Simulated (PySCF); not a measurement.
## The At–O bond energy of AtO₄⁻

Level of theory: PBE0 in PySCF with At def2-SVPD with ECP60, O def2-SVPD; scalar-relativistic core potentials, no spin–orbit coupling; density-fitted integrals.

Each entry is the lowest minimum that a search over a few typed start shapes (and spin states, where more than one is plausible) found, or that minimum re-optimised at the stated level; isomers with ligand–ligand bonds, or fragments after loss of a ligand pair, can lie lower.

Total energies (Eh), which compare only within these settings: O atom -74.93195.

```tsv
species	2S+1	group	E (Eh)	ZPE (kJ/mol)
AtO₃⁻	1	C3v	-487.60640	16.6
AtO₄⁻	1	Td	-562.58931	23.4
```

(1) What are De and D0 for AtO₄⁻ → AtO₃⁻ + O?

## Answers

(1) De = [(-487.60640) + (-74.93195) − (-562.58931)] × 2625.5 = 134 kJ/mol. The zero-point energy changes by -6.8 kJ/mol, so D0 = 127 kJ/mol.

Atoms and open shells are unrestricted, without spin–orbit or basis-set superposition corrections.

Spin–orbit coupling can matter for elements this heavy.

Of two timed runs behind this (inputs of 4 to 5 atoms), the shorter took 18 s of wall time and the longer 23 s, on 4 threads of Arm Neoverse V2 (where recorded). Some hosts were shared, so the times are rough.
